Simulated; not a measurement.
The numbers below are computed, except where a source is named.
All-electron atom: Re2+ in [Xe] 4f14 5d4.75 6p0.25 (fractional occupations, a model configuration). Code: a radial shooting solver on a logarithmic mesh with Libxc functionals. Model: scalar-relativistic Kohn-Sham, BLYP, spin-polarised, spherical densities, point nucleus; open shells are filled with parallel spins first (spin-orbit coupling, left out, can overturn this in heavy ions).

Unscreened Slater integrals over Kohn-Sham orbitals (eV). They are taken over the spin-up orbitals. Empty in this configuration: 6s.

integral     value
F0(6p,6p)   7.3999
F2(6p,6p)   4.0440
F0(6p,5d)   8.9117
F2(6p,5d)   3.2000
G1(6p,5d)   1.6813
G3(6p,5d)   1.3366
F0(6p,4f)   9.8145
F2(6p,4f)   1.0901
G2(6p,4f)  0.27775
G4(6p,4f)  0.25326
F0(6p,5p)   9.3393
F2(6p,5p)   2.2513
G0(6p,5p)  0.43062
G2(6p,5p)  0.58230
F0(6p,6s)   8.1271
G1(6p,6s)   5.0193
F0(5d,5d)   14.020
F2(5d,5d)   7.2548
F4(5d,5d)   4.7751
F0(5d,4f)   18.190
F2(5d,4f)   4.1065
F4(5d,4f)   1.9068
G1(5d,4f)   1.5132
G3(5d,4f)   1.3349
G5(5d,4f)   1.0443
F0(5d,5p)   16.254
F2(5d,5p)   7.8421
G1(5d,5p)   9.2536
G3(5d,5p)   5.7000
F0(5d,6s)   10.646
G2(5d,6s)   2.9707
F0(4f,4f)   43.051
F2(4f,4f)   20.901
F4(4f,4f)   13.205
F6(4f,4f)   9.5269
F0(4f,5p)   24.854
F2(4f,5p)   7.8630
G2(4f,5p)   3.3741
G4(4f,5p)   2.7425
F0(4f,6s)   12.109
G3(4f,6s)  0.39831
F0(5p,5p)   20.269
F2(5p,5p)   10.923
F0(5p,6s)   11.372
G1(5p,6s)  0.96539
F0(6s,6s)   9.2501

Derived for the open shells (J is the average intra-shell exchange parameter used in DFT+U). 5d: Racah B = F2/49 - 5 F4/441 = 0.09392 eV, C = 35 F4/441 = 0.3790 eV, C/B = 4.04, F4/F2 = 0.658, J = (F2 + F4)/14 = 0.8593 eV. 6p: J = F2/5 = 0.8088 eV.

The calculation behind this took 0.43 s of wall time on one thread (processor not recorded).
